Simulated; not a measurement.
A set of 12 reactions (redistribution), with CCSD(T)/CBS values in kJ/mol:

```tsv
reaction	ΔE
`[SiH3][SiH2][GaH2]` + `C[SiH2]CC=S` → `[SiH3][SiH2]CC=S` + `C[SiH2][GaH2]`	15.4
`B/C=C/C` + `[AlH2][Cl]` → `BCl` + `C/C=[CH]/[AlH2]`	93.7
`N[SiH](F)P` + `F[SiH3]` → PH₃ + `N[SiH](F)[SiH2]F`	40.8
`[OH][Ga]([OH])[O][SiH3]` + `[OH][Y]([OH])[F]` → `[OH][Ga]([F])[O][SiH3]` + `[OH][Y]([OH])[OH]`	37.1
`CSBO` + `[SiH3]/N=C/Cl` → `CSBCl` + `O/C=N/[SiH3]`	-7.5
`N=C([SiH3])BO` + `[SiH3]CS` → `OBC[SiH3]` + `N=C([SiH3])S`	-51.8
`CC(C)[O][In]([Cl])[Cl]` + `[SH][Sn][Cl]` → `[SH][In]([Cl])[Cl]` + `CC(C)[O][Sn][Cl]`	-36.0
`O[SiH](O)[SiH2]Cl` + `O[SiH2][SiH](F)Cl` → `O[SiH](F)[SiH2]Cl` + `O[SiH2][SiH](O)Cl`	-7.8
`COB(C)O[SiH3]` + `C[O][Ga]([SH])[O]C` → `COB(C)OC` + `C[O][Ga]([SH])[O][SiH3]`	-18.7
`[NH2][Sc]([NH2])[Cl]` + `[NH2][Ta]([OH])(=[S])[Cl]` → `[NH2][Sc]([Cl])[Cl]` + `[NH2][Ta]([NH2])([OH])=[S]`	-36.1
`C[N](C)[Al]([OH])[OH]` + `C[NH][In]([Cl])[Cl]` → `C[NH][Al]([OH])[OH]` + `C[N](C)[In]([Cl])[Cl]`	-5.3
`[OH][Mg][Cl]` + `B1C[SiH2]1` → `[OH][MgH]` + `ClB1C[SiH2]1`	117.4
```

Isolated molecules relaxed with PBE0-D4/def2-TZVP; ΔE leaves out vibrations. CBS: MP2 limit from def2 TZ/QZ plus the TZ coupled-cluster correction, frozen cores. This one scheme is used for every species. Double bonds are as drawn, so ΔE can hold a change between cis and trans. DFT in def2-TZVPP. B3LYP here is the variant with VWN-RPA as its local correlation; programs differ in this. Elements past krypton have def2 core potentials. For Ga, In, Mg, Sc, Sn, Ta, Y outer-core shells are correlated without core-valence functions, which leaves a few kJ/mol of doubt a bond. Scalar relativity is left out up to krypton. One conformer a species, not always the lowest.

(1) Give the mean, mean absolute and largest difference (level minus CCSD(T)/CBS, kJ/mol) for: r2SCAN-D4, B3LYP-D4, B2PLYP, PBE0, B3LYP, HF/def2-TZVPP, MP2/def2-TZVPP, SCS-MP2/def2-TZVPP, CCSD/def2-TZVPP, MP2/def2-QZVPP, SCS-MP2/def2-QZVPP, HF/CBS(def2), MP2/CBS(def2), CCSD/CBS(def2). (An estimate is asked.)

The largest T1 diagnostic in the set is 0.020, for `[NH2][Ta]([NH2])([OH])=[S]` (customary mark 0.02).

CCSD(T)/CBS is a level of theory with its own doubt, and the functionals carry their triple-zeta basis error, so these figures describe this set and don't rank the functionals.

Answers

(1) The program gave:
```csv
level,mean,mean absolute,largest
r2SCAN-D4,-1.5,3.3,-15.6
B3LYP-D4,-1.5,2.8,-9.1
B2PLYP,-0.6,2.0,-4.5
PBE0,-1.8,3.1,-9.5
B3LYP,-0.5,2.8,-6.0
HF/def2-TZVPP,0.1,6.3,-13.2
MP2/def2-TZVPP,-1.0,3.3,7.2
SCS-MP2/def2-TZVPP,-0.7,2.2,-7.3
CCSD/def2-TZVPP,-1.4,2.3,-6.2
MP2/def2-QZVPP,0.1,2.6,7.0
SCS-MP2/def2-QZVPP,0.4,1.8,4.7
HF/CBS(def2),0.6,6.4,-13.6
MP2/CBS(def2),0.6,2.7,7.3
CCSD/CBS(def2),0.2,1.3,-2.8
```

Wall times of runs on species here (4 to 15 atoms): PBE0-D4/def2-TZVPP single point (48 runs), 0.4 to 17 s each on 2 to 4 threads, plus one NVIDIA H100 GPU for 7 of the runs; r2SCAN-D4/def2-TZVPP single point (48 runs), 0.95 to 17 s each on 2 to 4 threads, plus one NVIDIA H100 GPU for 7 of the runs; PBE0-D4/def2-TZVP relaxation (48 runs), 1.8 s to 2.5 min each on 2 to 4 threads, plus one NVIDIA H100 GPU for 10 of the runs; PBE0-D4/def2-TZVP vibrational analysis (35 runs), 2.9 s to 3.6 min each on 2 to 4 threads, plus one NVIDIA H100 GPU for 2 of the runs. They ran on various AMD EPYC, Arm Neoverse and Intel Xeon processors (where recorded). Some hosts and some GPUs were shared with other jobs. The program was a development build.
